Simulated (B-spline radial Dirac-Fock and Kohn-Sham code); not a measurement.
# Dipole and non-dipole photoemission parameters of Pu⁴⁺ 4p3/2

System: Pu⁴⁺ in the configuration 1s2 2s2 2p6 3s2 3p6 3d10 4s2 4p6 4d10 4f14 5s2 5p6 5d10 5f4 6s2 6p6; threshold 1154.4 eV (orbital energy of the model). The computed values come from an atomic code on a B-spline grid: Dirac-Hartree-Slater photoionisation with a Latter tail; cross sections with all multipoles, angular parameters from the dipole term and its interference with E2.

For linearly polarised light dσ/dΩ = σ/(4π) [1 + β P₂(cos θ) + (δ + γ cos²θ) sin θ cos φ], with θ from the polarisation vector and φ the angle between the beam and the projection of the electron momentum on the plane normal to the polarisation.

| hν (eV) | σ (kb) | β | γ | δ |
| --- | --- | --- | --- | --- |
| 1253.6 | 133 | 0.016 | -0.141 | 0.186 |
| 1486.9 | ? | ? | ? | ? |
| 1540 | 104 | 0.684 | 0.301 | 0.097 |
| 2000 | 74.2 | 1.094 | 0.411 | 0.035 |
| 2440 | 55.3 | 1.286 | 0.342 | 0.012 |
| 2900 | 42.2 | 1.409 | 0.239 | 0.002 |
| 4000 | 24.5 | 1.570 | 0.045 | -0.001 |
| 8630 | 5.43 | 1.749 | 0.080 | 0.022 |
| 13100 | 2.14 | 1.770 | 0.535 | 0.036 |
| 13600 | 1.96 | 1.770 | 0.590 | 0.037 |

Problem. Give the values at Al Kα (taken as 1486.9 eV).

Solution. σ = 109 kb, β = 0.606, γ = 0.258, δ = 0.109.
